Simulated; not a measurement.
Results of a calculation; reference values are marked as such.
All-electron atom: Tc IV in [Kr] 4d4 (the NIST ground configuration). Code: a radial shooting solver on a logarithmic mesh with Libxc functionals. Model: scalar-relativistic Kohn-Sham, LDA (Slater exchange, VWN5 correlation), spin-polarised, spherical densities, point nucleus; open shells are filled with parallel spins first (spin-orbit coupling, left out, can overturn this in heavy ions).

X-ray form factor f0, the Fourier transform of the density (f0(0) = 40):

| sin(theta)/lambda (1/angstrom) | f0 (electrons) |
|---|---|
| 0.05 | 39.527 |
| 0.1 | 38.196 |
| 0.15 | 36.234 |
| 0.2 | 33.926 |
| 0.25 | 31.529 |
| 0.3 | 29.230 |
| 0.4 | 25.288 |
| 0.5 | 22.291 |
| 0.6 | 19.998 |
| 0.8 | 16.448 |
| 1 | 13.446 |
| 1.25 | 10.348 |
| 1.5 | 8.164 |
| 2 | 5.945 |

Timing: the calculation behind this took 0.21 s of wall time on one thread (processor not recorded).
